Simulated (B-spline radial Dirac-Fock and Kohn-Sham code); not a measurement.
# Cm⁸²⁺: scattering cross sections and density moments

System: curium as Cm⁸²⁺, configuration [Ne] 3s2 3p2.

The run's input, task.json:

```json
{"items": [{
  "Z": 96,
  "q": 82,
  "cfg": [[1, 0, 2], [2, 0, 2], [2, 1, 6], [3, 0, 2], [3, 1, 2]],
  "A": 247,
  "rrms": 5.8153,
  "do": ["scatter"],
  "s": [0.0, 0.05, 0.1, 0.15, 0.2, 0.25, 0.3, 0.35, 0.4, 0.45, 0.5, 0.6, 0.7, 0.8, 0.9, 1.0, 1.1, 1.2, 1.4, 1.6, 1.8, 2.0, 2.5, 3.0, 3.5, 4.0, 5.0, 6.0],
  "pz": [0, 0.1, 0.2, 0.3, 0.4, 0.5, 0.6, 0.8, 1.0, 1.2, 1.4, 1.6, 1.8, 2.0, 2.5, 3.0, 4.0, 5.0, 7.0, 10.0, 15.0, 20.0, 30.0, 40.0, 60.0, 100.0],
  "hv_scatter": [1000, 5000, 8047.8, 17479.3, 30000, 100000, 200000, 500000]
}]}
```

Run with: `python xray_run.py task.json out`

Level of theory: Dirac-Fock orbitals of the configuration average with a finite nucleus; a radial B-spline solver.

```
Sum of ⟨r⟩                          : 0.9432 bohr
Sum of ⟨r²⟩                         : 0.1030 bohr²
Sum of ⟨1/r⟩                        : 547.80 per bohr
Langevin diamagnetic susceptibility : -0.0816 × 10⁻⁶ cm³/mol
Lamb shielding (α²/3)Σ⟨1/r⟩         : 9724 ppm
```

Coherent scattering is the Thomson cross section weighted by f₀², without anomalous dispersion; incoherent scattering is Klein-Nishina weighted by S. The Lamb formula is the non-relativistic shielding expression. Electron correlation is left out. A dash stands where the photon energy is too low for the impulse approximation behind that column.

```tsv
hν (keV)	coherent (b)	incoherent (b)	incoherent per electron (b)
1	130.3	–	–
5	129.2	–	–
8.0478	127.5	–	–
17.4793	117.8	–	–
30	99.45	–	–
100	36.05	3.313	0.237
200	13.50	3.916	0.280
500	2.999	3.524	0.252
```

Incoherent scattering overtakes coherent scattering between 200 and 500 keV.

Values without a named source are computed, but for edge energies of neutral atoms, which are taken from tables.
